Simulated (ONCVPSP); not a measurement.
# Pseudopotential generation for bromine (Br): ONCV, LDA (Perdew-Zunger), scalar-relativistic.

Input for ONCVPSP 4.0.1:

```
# ATOM AND REFERENCE CONFIGURATION
# atsym  z   nc   nv     iexc    psfile
  Br 35.00    5    3        3      upf
#
#   n    l    f
    1    0    2.00
    2    0    2.00
    2    1    6.00
    3    0    2.00
    3    1    6.00
    3    2   10.00
    4    0    2.00
    4    1    5.00
#
# PSEUDOPOTENTIAL AND OPTIMIZATION
# lmax
    2
#
#   l,   rc,      ep,       ncon, nbas, qcut
    0    1.10    0.00    5    9    4.90
    1    1.80    0.00    4    8    5.20
    2    0.80    0.00    5    9   17.00
#
# LOCAL POTENTIAL
# lloc, lpopt,  rc(5),   dvloc0
    4    5    0.65    4.00
#
# VANDERBILT-KLEINMAN-BYLANDER PROJECTORs
# l, nproj, debl
    0    1    4.00
    1    1    0.90
    2    2    0.70
#
# MODEL CORE CHARGE
# icmod, fcfact, rcfact
    3    1.75    1.10
#
# LOG DERIVATIVE ANALYSIS
# epsh1, epsh2, depsh
   -4.00    5.00    0.02
#
# OUTPUT GRID
# rlmax, drl
    6.00    0.01
#
# TEST CONFIGURATIONS
# ncnf
    4
# nvcnf
#   n    l    f
    3
    3    2   10.00
    4    0    2.00
    4    1    4.00
#
    3
    3    2   10.00
    4    0    2.00
    4    1    3.00
#
    3
    3    2   10.00
    4    0    2.00
    4    1    2.00
#
    3
    3    2   10.00
    4    0    1.00
    4    1    6.00
#
```

Command:

```bash
oncvpsp.x < Br.dat > Br.out
```

The program printed (shortened: citation, most of the input echo, consistency checks and plot data are left out):

```
ONCVPSP  (Optimized Norm-Conservinng Vanderbilt PSeudopotential)
scalar-relativistic version 4.0.1

#   n    l    f        energy (Ha)
    1    0    2.00    -4.8861710E+02
    2    0    2.00    -6.3596686E+01
    2    1    6.00    -5.6147926E+01
    3    0    2.00    -8.7168384E+00
    3    1    6.00    -6.3653705E+00
    3    2   10.00    -2.4622404E+00
    4    0    2.00    -7.4680329E-01
    4    1    5.00    -2.9425514E-01

Reference configufation results
  iterations    24
  all-electron total energy (Ha)   -2.60311367D+03

Begin loop to  construct optimized pseudo wave functions
and semi-local pseudopoentials for all angular momenta

Calculating optimized projector #   1

 for l=   0

    Fraction of norm inside rc  0.149624
    Optimizing pswf for qcut=   4.91 a_B^-1,  ecut=  12.05 Ha

optimize: ERROR ps0norm > uunorm, code will stop
```

The run stopped because the continuity conditions at rc already need more norm inside rc than the all-electron wave has, so norm conservation cannot be met.

The run took about 0.33 s on one core of a shared server CPU.
